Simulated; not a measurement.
All-electron atom: Fl in [Rn] 5f14 6d10 7s2 7p2 (a chosen configuration; the ground configuration is not known).

Calculated with a radial shooting solver on a logarithmic mesh with Libxc functionals: Dirac Kohn-Sham, B86b exchange with PBE correlation, spin-unpolarised, spherical densities, finite nucleus; open shells fill j = l - 1/2 first; Fermi nuclear charge, rms radius 6.1 fm (estimated from 0.836 A^(1/3) + 0.57 fm).

Energy parts (hartree):
| part | energy |
|---|---|
| total | -49748.9866 |
| kinetic | 72525.1148 |
| electron-nucleus | -139166.9416 |
| Hartree | 17625.2942 |
| exchange-correlation | -732.4540 |

Orbitals (lengths in bohr, moments of r in powers of bohr; <r^-3> diverges for s and p1/2; r(max) is where P^2 peaks):
| orbital | occ. | eigenvalue (hartree) | <r^2> | <r^-3> | <1/r> | r(max) | small-component weight |
|---|---|---|---|---|---|---|---|
| 1s1/2 | 2 | -7384.085 | 0.0001322 | - | 194.8 | 0.005020 | 2.15e-01 |
| 2s1/2 | 2 | -1513.497 | 0.001869 | - | 52.58 | 0.03342 | 5.35e-02 |
| 2p1/2 | 2 | -1478.537 | 0.001187 | - | 53.63 | 0.02144 | 5.44e-02 |
| 2p3/2 | 4 | -1036.993 | 0.002335 | 79460 | 29.38 | 0.03384 | 4.04e-02 |
| 3s1/2 | 2 | -407.1331 | 0.01242 | - | 18.30 | 0.09661 | 1.88e-02 |
| 3p1/2 | 2 | -389.1901 | 0.01077 | - | 18.45 | 0.08752 | 1.90e-02 |
| 3p3/2 | 4 | -282.1194 | 0.01674 | 21800 | 12.00 | 0.1115 | 1.48e-02 |
| 3d3/2 | 4 | -253.2111 | 0.01222 | 3954 | 11.90 | 0.08411 | 1.47e-02 |
| 3d5/2 | 6 | -235.3558 | 0.01373 | 2586 | 10.98 | 0.08990 | 1.39e-02 |
| 4s1/2 | 2 | -117.2622 | 0.05585 | - | 7.752 | 0.2142 | 7.37e-03 |
| 4p1/2 | 2 | -108.2862 | 0.05390 | - | 7.708 | 0.2081 | 7.32e-03 |
| 4p3/2 | 4 | -77.60889 | 0.07779 | 6447 | 5.523 | 0.2518 | 5.71e-03 |
| 4d3/2 | 4 | -63.49222 | 0.07358 | 1148 | 5.355 | 0.2377 | 5.48e-03 |
| 4d5/2 | 6 | -58.63926 | 0.08029 | 722.6 | 5.027 | 0.2488 | 5.15e-03 |
| 4f5/2 | 6 | -40.14108 | 0.06831 | 197.8 | 4.816 | 0.2028 | 4.80e-03 |
| 4f7/2 | 8 | -38.70512 | 0.07123 | 178.4 | 4.694 | 0.2075 | 4.66e-03 |
| 5s1/2 | 2 | -30.89461 | 0.2148 | - | 3.580 | 0.4259 | 2.82e-03 |
| 5p1/2 | 2 | -26.81646 | 0.2215 | - | 3.488 | 0.4287 | 2.72e-03 |
| 5p3/2 | 4 | -17.93045 | 0.3155 | 1861 | 2.642 | 0.5100 | 2.06e-03 |
| 5d3/2 | 4 | -11.95004 | 0.3532 | 301.4 | 2.442 | 0.5255 | 1.82e-03 |
| 5d5/2 | 6 | -10.70804 | 0.3856 | 185.6 | 2.306 | 0.5479 | 1.69e-03 |
| 5f5/2 | 6 | -3.61618 | 0.5150 | 38.56 | 1.949 | 0.5840 | 1.26e-03 |
| 5f7/2 | 8 | -3.34536 | 0.5398 | 34.18 | 1.898 | 0.5960 | 1.21e-03 |
| 6s1/2 | 2 | -5.80441 | 0.8746 | - | 1.605 | 0.8380 | 8.64e-04 |
| 6p1/2 | 2 | -4.29267 | 0.9881 | - | 1.497 | 0.8756 | 7.69e-04 |
| 6p3/2 | 4 | -2.36282 | 1.526 | 376.6 | 1.131 | 1.067 | 5.08e-04 |
| 6d3/2 | 4 | -0.62667 | 2.579 | 39.83 | 0.8717 | 1.258 | 3.07e-04 |
| 6d5/2 | 6 | -0.47023 | 3.031 | 22.54 | 0.8030 | 1.335 | 2.64e-04 |
| 7s1/2 | 2 | -0.48509 | 5.542 | - | 0.5859 | 1.907 | 1.38e-04 |
| 7p1/2 | 2 | -0.18131 | 9.221 | - | 0.4582 | 2.251 | 8.14e-05 |
| 7p3/2 | 0 | -0.05153 | 23.20 | 17.59 | 0.2893 | 3.270 | 2.95e-05 |

The highest occupied level is 7p1/2 at -4.934 eV. The density falls to 0.001 e/bohr^3 at r = 4.46 bohr. Summed over all electrons, <r^2> = 83.68 bohr^2, which gives a Langevin (diamagnetic) susceptibility term of -66.3 x 10^-6 cm^3/mol.

Run time: the run behind this took 0.21 s of wall time on one thread (processor not recorded).
